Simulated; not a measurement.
All-electron atom: the thorium ion Th66+ in [Ar] 3d6. Calculated with a radial shooting solver on a logarithmic mesh with Libxc functionals: non-relativistic Kohn-Sham, LDA (Slater exchange, Perdew-Wang correlation), spin-unpolarised, spherical densities, point nucleus; relativity is left out, which matters for an element this heavy.

Unscreened Slater integrals over Kohn-Sham orbitals (cm^-1).

\begin{tabular}{lr}
integral & value \\ \hline
F0(3d,3d) & 1451800 \\
F2(3d,3d) & 754620 \\
F4(3d,3d) & 489140 \\
F0(3d,3p) & 1319100 \\
F2(3d,3p) & 628480 \\
G1(3d,3p) & 640810 \\
G3(3d,3p) & 436740 \\
F0(3d,3s) & 1270800 \\
G2(3d,3s) & 449380 \\
F0(3d,2p) & 1825100 \\
F2(3d,2p) & 584130 \\
G1(3d,2p) & 560730 \\
G3(3d,2p) & 324950 \\
F0(3p,3p) & 1242000 \\
F2(3p,3p) & 625900 \\
F0(3p,3s) & 1202300 \\
G1(3p,3s) & 763410 \\
F0(3p,2p) & 1637700 \\
F2(3p,2p) & 423010 \\
G0(3p,2p) & 164050 \\
G2(3p,2p) & 183240 \\
F0(3s,3s) & 1170300 \\
F0(3s,2p) & 1534800 \\
G1(3s,2p) & 157890 \\
F0(2p,2p) & 3380400 \\
F2(2p,2p) & 1623300 \\
\end{tabular}

Derived for the open shells (J is the average intra-shell exchange parameter used in DFT+U). 3d: Racah B = F2/49 - 5 F4/441 = 9855 cm^-1, C = 35 F4/441 = 38820 cm^-1, C/B = 3.94, F4/F2 = 0.648, J = (F2 + F4)/14 = 88840 cm^-1.

Cost: the run behind this took 0.05 s on one thread (processor not recorded).
